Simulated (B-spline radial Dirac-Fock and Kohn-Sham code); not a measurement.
**Magnetic form factor of the 4d shell of Hs⁶⁹⁺**

System: Hs⁶⁹⁺, [Kr] 4d3 (predicted ground configuration).

Input file task.json (cfg lists n, l and occupation; rrms is the nuclear radius in fm):

```json
{"items": [{
  "Z": 108,
  "q": 69,
  "cfg": [[1, 0, 2], [2, 0, 2], [2, 1, 6], [3, 0, 2], [3, 1, 6], [3, 2, 10], [4, 0, 2], [4, 1, 6], [4, 2, 3]],
  "A": 269,
  "rrms": 5.9666,
  "do": ["scatter"],
  "s": [0.0, 0.08, 0.1, 0.12, 0.15, 0.18, 0.22, 0.27, 0.33, 0.4, 0.49, 0.59, 0.73, 0.89, 1.08, 1.32, 1.61, 1.97, 2.4, 2.93, 3.57, 4.36, 5.33],
  "pz": [0, 0.1, 0.14, 0.21, 0.3, 0.44, 0.64, 0.92, 1.3, 1.9, 2.8, 4.0, 5.9, 8.5, 12.0, 18.0, 26.0, 37.0, 54.0, 78.0, 110.0],
  "hv_scatter": [2000, 8047.8, 10000, 17479.3, 30000, 100000, 500000, 1000000]
}]}
```

Run with: `python xray_run.py task.json out`

Calculated with an atomic code on a B-spline grid, using Dirac-Fock orbitals of the configuration average with a finite nucleus. ⟨j_K⟩ is the integral of the 4d radial density with the spherical Bessel function j_K(4πsr), s = sin θ/λ.

```
s (Å⁻¹)    ⟨j0⟩    ⟨j2⟩    ⟨j4⟩
      0  1.0000  0.0000  0.0000
   0.08  0.9968  0.0013  0.0000
    0.1  0.9949  0.0020  0.0000
   0.12  0.9927  0.0029  0.0000
   0.15  0.9887  0.0045  0.0000
   0.18  0.9837  0.0065  0.0000
   0.22  0.9757  0.0097  0.0000
   0.27  0.9637  0.0144  0.0001
   0.33  0.9461  0.0213  0.0002
    0.4  0.9217  0.0308  0.0003
   0.49  0.8846  0.0451  0.0008
   0.59  0.8366  0.0632  0.0016
   0.73  0.7596  0.0913  0.0035
   0.89  0.6620  0.1250  0.0073
   1.08  0.5399  0.1635  0.0143
   1.32  0.3890  0.2036  0.0276
```

Radial moments of the shell: ⟨r²⟩ = 0.06875, ⟨r⁴⟩ = 0.006887, ⟨r⁶⟩ = 0.0008959 in powers of bohr.
